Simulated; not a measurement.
Isoelectronic series with 10 electrons, all held in the configuration [Ne], which need not be the ground one along the series. Method: scalar-relativistic Kohn-Sham, PBE, spin-polarised, spherical densities, point nucleus; computed with a radial shooting solver on a logarithmic mesh with Libxc functionals. Total energies (hartree) and mean radii <r> (bohr):

ion     E (hartree)       2p       2s        1s
Ne       -129.01346   0.9815   0.8970    0.1579
Ar8+     -507.99391   0.3696   0.4088   0.08568
Fe16+   -1148.50635   0.2305   0.2624   0.05841
Se24+   -2056.55415   0.1672   0.1922   0.04405
Mo32+   -3241.15891   0.1308   0.1506   0.03514
Sn40+   -4714.65934   0.1071   0.1231   0.02903
Ce48+    -6493.3981  0.09030   0.1032   0.02455
Dy56+    -8598.7879  0.07780  0.08823   0.02109
W64+    -11058.9621  0.06808  0.07634   0.01832
Pb72+   -13911.4162  0.06028  0.06660   0.01603
Th80+   -17207.4438  0.05387  0.05838   0.01407
Cf88+   -21020.1211  0.04849  0.05125   0.01235
Sg96+   -25460.1041  0.04390  0.04489   0.01080
Fl104+  -30711.4359  0.03993  0.03903  0.009344

Run times: 14 timed runs behind this took 0.07 to 0.12 s of wall time each (median 0.08 s), on one thread (processor not recorded).
